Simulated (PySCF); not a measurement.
The aim was a calculation of C₇H₇, charge +1, singlet, geometry from GFN2-xTB (a state made from the parent by changing its charge) with HF/3-21G in PySCF.

Here is a job for PySCF.
```python
from pyscf import gto, scf

mol = gto.M(
    atom='''
C     2.293435    0.493911    0.321693
C     0.857489    0.188060    0.112994
C     0.496729   -1.187209   -0.057246
C    -0.803053   -1.299319   -0.217684
C    -1.893555   -0.555937   -0.275533
C    -1.481884    0.789163   -0.098973
C    -0.160158    1.132445    0.085670
H     2.619643    0.144548    1.301919
H     2.917536    0.006709   -0.425372
H     2.459312    1.567165    0.267873
H     1.247222   -1.957769   -0.038841
H    -2.920276   -0.834842   -0.423985
H    -2.267870    1.531078   -0.120321
H     0.090408    2.176423    0.213204
''',
    basis='3-21g',
    charge=1,
    spin=1,
    verbose=4,
)

mf = scf.RHF(mol)
mf.kernel()
```

What the program printed (banner, timings and long lists left out):

```
Traceback (most recent call last):
  File "input.py", line 3, in <module>
  File "site-packages/pyscf/gto/mole.py", line 119, in M
  File "site-packages/pyscf/gto/mole.py", line 2604, in build
  File "site-packages/pyscf/gto/mole.py", line 2392, in nelec
RuntimeError: Electron number 48 and spin 1 are not consistent
Note mol.spin = 2S = Nalpha - Nbeta, not 2S+1
```

Question: Find the mistake and give the fix.

Answer: spin was given the multiplicity 2S+1, but PySCF reads 2S. The program stops before any SCF cycle: `RuntimeError: Electron number 48 and spin 1 are not consistent`. Mend: spin=0.
```diff
     charge=1,
-    spin=1,
+    spin=0,
 )
```
The mended run converges to -267.28942 Eh.
